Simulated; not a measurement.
Reaction (formal exchange of groups at a B–C bond): `BC1=CC1F` + CH₄ → `BC` + `FC1C=C1`

Calculated with an electronic-structure code (gas phase, PBE0-D4/def2-TZVP geometries, no zero-point term in ΔE). CCSD(T)/CBS adds triple-zeta CCSD(T) − MP2 to the extrapolated MP2 energy (def2 sets, frozen cores). This one scheme is used for every species. DFT in def2-TZVPP. B3LYP here is the variant with VWN-RPA as its local correlation; programs differ in this.

Question: Is it downhill or uphill in electronic energy at CCSD(T)/CBS, and by how much? (Estimate.)

Answer: the program gave: Uphill: ΔE = +0.44 eV.

Question: What do these levels give: revPBE-D4, r2SCAN-D4, B3LYP-D4, r2SCANh-D4, ωB97X-V, ωB97M-V, PBE, BLYP, CCSD(T)/def2-SVP, CCSD(T)/def2-TZVPP, HF/CBS(def2), CCSD/CBS(def2)? (Best estimate.)

Answer: Computed: revPBE-D4 0.58, r2SCAN-D4 0.56, B3LYP-D4 0.53, r2SCANh-D4 0.54, ωB97X-V 0.43, ωB97M-V 0.44, PBE 0.56, BLYP 0.57, CCSD(T)/def2-SVP 0.46, CCSD(T)/def2-TZVPP 0.45, HF/CBS(def2) 0.37, CCSD/CBS(def2) 0.41 eV.

Largest T1 diagnostic among the species: 0.013.

Leaving LDA and LC-ωPBE aside and taking each functional with its dispersion term where it has one, the values, not all of them listed here, spread over 0.17 eV, from ωB97X-V to BLYP-D4. From r2SCAN to r2SCAN0 (25 % exact exchange), in def2-TZVPP and without D4, ΔE moves by −0.07 eV. In def2-TZVPP, CCSD(T) changes the Hartree–Fock value by +0.08 eV (the triples alone add +0.03 eV) and MP2 changes it by +0.11 eV.

Wall times of runs on species here (5 to 9 atoms): CCSD(T)/def2-SVP single point (4 runs), 0.2 to 4.4 s each; BLYP-D4/def2-TZVPP single point (4 runs), 0.25 to 2.4 s each; wB97X-V/def2-TZVPP single point (4 runs), 0.75 to 8 s each; PBE0-D4/def2-TZVP vibrational analysis (4 runs), 1.7 s to 2.3 min each. They ran on 2 threads of Arm Neoverse V1 (where recorded). Some hosts were shared, and the program was a development build.
